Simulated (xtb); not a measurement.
xtb input (GFN-FF):

```bash
xtb mol.xyz --gfnff --opt tight --chrg 0 --uhf 1
```
mol.xyz:
```
3

B     -0.00000000    -0.00000000    -0.83561304
N      0.00000000     0.00000000     0.39812868
H      0.00000000     0.00000000     1.39116444
```

Output:

```
-----------------------------------------------------------
     |                   =====================                   |
     |                           x T B                           |
     |                   =====================                   |
     |                         S. Grimme                         |
     |          Mulliken Center for Theoretical Chemistry        |
     |                    University of Bonn                     |
      -----------------------------------------------------------

   xtb is free software: you can redistribute it and/or modify it under
   the terms of the GNU Lesser General Public License as published by
   the Free Software Foundation, either version 3 of the License, or
   (at your option) any later version.

   xtb is distributed in the hope that it will be useful,
   but WITHOUT ANY WARRANTY; without even the implied warranty of
   MERCHANTABILITY or FITNESS FOR A PARTICULAR PURPOSE.  See the
   GNU Lesser General Public License for more details.

   Cite this work as:
   * C. Bannwarth, E. Caldeweyher, S. Ehlert, A. Hansen, P. Pracht,
     J. Seibert, S. Spicher, S. Grimme, WIREs Comput. Mol. Sci., 2020, 11,
     e01493. DOI: 10.1002/wcms.1493

   for GFN2-xTB:
   * C. Bannwarth, S. Ehlert and S. Grimme., J. Chem. Theory Comput., 2019,
     15, 1652-1671. DOI: 10.1021/acs.jctc.8b01176
   for GFN1-xTB:
   * S. Grimme, C. Bannwarth, P. Shushkov, J. Chem. Theory Comput., 2017,
     13, 1989-2009. DOI: 10.1021/acs.jctc.7b00118
   for GFN0-xTB:
   * P. Pracht, E. Caldeweyher, S. Ehlert, S. Grimme, ChemRxiv, 2019, preprint.
     DOI: 10.26434/chemrxiv.8326202.v1
   for GFN-FF:
   * S. Spicher and S. Grimme, Angew. Chem. Int. Ed., 2020, 59, 15665-15673.
     DOI: 10.1002/anie.202004239

   for ALPB and GBSA implicit solvation:
   * S. Ehlert, M. Stahn, S. Spicher, S. Grimme, J. Chem. Theory Comput.,
     2021, 17, 4250-4261. DOI: 10.1021/acs.jctc.1c00471

   for ddCOSMO and CPCM-X implicit solvation:
   * M. Stahn, S. Ehlert, S. Grimme, J. Phys. Chem. A,
     2023, XX, XXXX-XXXX. DOI: 10.1021/acs.jpca.3c04382

   for DFT-D4:
   * E. Caldeweyher, C. Bannwarth and S. Grimme, J. Chem. Phys., 2017,
     147, 034112. DOI: 10.1063/1.4993215
   * E. Caldeweyher, S. Ehlert, A. Hansen, H. Neugebauer, S. Spicher,
     C. Bannwarth and S. Grimme, J. Chem. Phys., 2019, 150, 154122.
     DOI: 10.1063/1.5090222
   * E. Caldeweyher, J.-M. Mewes, S. Ehlert and S. Grimme, Phys. Chem. Chem. Phys.
     2020, 22, 8499-8512. DOI: 10.1039/D0CP00502A

   for sTDA-xTB:
   * S. Grimme and C. Bannwarth, J. Chem. Phys., 2016, 145, 054103.
     DOI: 10.1063/1.4959605

   in the mass-spec context:
   * V. Asgeirsson, C. Bauer and S. Grimme, Chem. Sci., 2017, 8, 4879.
[...]
   gradient norm :     0.0001456 Eh/α   predicted    -0.1023670E-06 (  26.74%)
   displ. norm   :     0.0003849 α      lambda       -0.2829387E-07
   maximum displ.:     0.0002925 α      in ANC's #1, #4, #3, ...

   *** GEOMETRY OPTIMIZATION CONVERGED AFTER 6 ITERATIONS ***

------------------------------------------------------------------------
 total energy gain   :        -0.0145144 Eh       -9.1079 kcal/mol
 total RMSD          :         0.1588928 a0        0.0841 Å
 total power (kW/mol):        -6.3512376 (step)********** (real)
------------------------------------------------------------------------

 ANCopt (total)                0 d,  0 h,  0 min,  0.001 sec
 optimizer setup                ...        0 min,  0.000 sec ( 10.246%)
 model hessian                  ...        0 min,  0.000 sec (  3.705%)
 ANC generation                 ...        0 min,  0.000 sec ( 16.551%)
 coordinate transformation      ...        0 min,  0.000 sec (  2.564%)
 single point calculation       ...        0 min,  0.000 sec ( 11.543%)
 optimization log               ...        0 min,  0.000 sec ( 11.150%)
 hessian update                 ...        0 min,  0.000 sec (  1.165%)
 rational function              ...        0 min,  0.000 sec ( 23.051%)

================
 final structure:
================
3
 xtb: 6.7.1 (edcfbbe)
B            0.00000000045705        0.00000000068422       -0.95449979191965
N           -0.00000000102522       -0.00000000153479        0.45551203902104
H            0.00000000056817        0.00000000085057        1.45266783289861

 Bond Distances (Angstroems)
 ---------------------------
B1-N2=1.4100         N2-B1=1.4100         N2-H3=0.9972         H3-N2=0.9972
 N  H  Rav=0.9972 sigma=0.0000  Rmin=0.9972  Rmax=0.9972     1
 N  B  Rav=1.4100 sigma=0.0000  Rmin=1.4100  Rmax=1.4100     1

 selected bond angles (degree)
 --------------------
H3-N2-B1=180.00

 selected dihedral angles (degree)
 ---------------------------------

           -------------------------------------------------
          |                Final Singlepoint                |
           -------------------------------------------------
         :::::::::::::::::::::::::::::::::::::::::::::::::::::
         ::                     SUMMARY                     ::
         :::::::::::::::::::::::::::::::::::::::::::::::::::::
         :: total energy              -0.369334941942 Eh    ::
         :: gradient norm              0.000145588780 Eh/a0 ::
         ::.................................................::
         :: bond energy               -0.352313957219 Eh    ::
         :: angle energy               0.000000000000 Eh    ::
         :: torsion energy             0.000000000000 Eh    ::
         :: repulsion energy           0.012870497105 Eh    ::
         :: electrostat energy        -0.029404543191 Eh    ::
         :: dispersion energy         -0.000486938636 Eh    ::
         :: HB energy                  0.000000000000 Eh    ::
         :: XB energy                  0.000000000000 Eh    ::
         :: bonded atm energy          0.000000000000 Eh    ::
         :: external energy            0.000000000000 Eh    ::
         :: add. restraining           0.000000000000 Eh    ::
         :: total charge               0.000000000000 e     ::
         :::::::::::::::::::::::::::::::::::::::::::::::::::::

           -------------------------------------------------
          |                Property Printout                |
           -------------------------------------------------

molecular dipole:
                 x           y           z       tot (Debye)
 q only:        0.000       0.000      -0.166       0.423
           -------------------------------------------------
          |                Geometry Summary                 |
           -------------------------------------------------

      molecular mass/u    :       25.8256720
   center of mass at/Å    :       -0.0000000      -0.0000000      -0.0958232
  moments of inertia/u·Å² :        0.1814534E-16   0.1464574E+02   0.1464574E+02
rotational constants/cm⁻¹ :        0.9290336E+18   0.1151026E+01   0.1151026E+01

 * 2 selected distances

     #   Z          #   Z                                           value/Å
     1   5 B        2   7 N                                       1.4100120 (max)
     2   7 N        3   1 H                                       0.9971559 (min)

 * 2 distinct bonds (by element types)

   Z      Z             #   av. dist./Å        max./Å        min./Å
   1 H    7 N           1     0.9971559     0.9971559     0.9971559
   5 B    7 N           1     1.4100120     1.4100120     1.4100120

optimized geometry written to: xtbopt.xyz

           -------------------------------------------------
          | TOTAL ENERGY               -0.369334941942 Eh   |
          | GRADIENT NORM               0.000145588780 Eh/α |
           -------------------------------------------------
########################################################################
[WARNING] Runtime exception occurred
-1- gfnff_setup: Could not read topology file.
########################################################################

------------------------------------------------------------------------
------------------------------------------------------------------------
 total:
 SCF:
Note: The following floating-point exceptions are signalling: IEEE_UNDERFLOW_FLAG IEEE_DENORMAL
normal termination of xtb
 ANC optimizer:
```
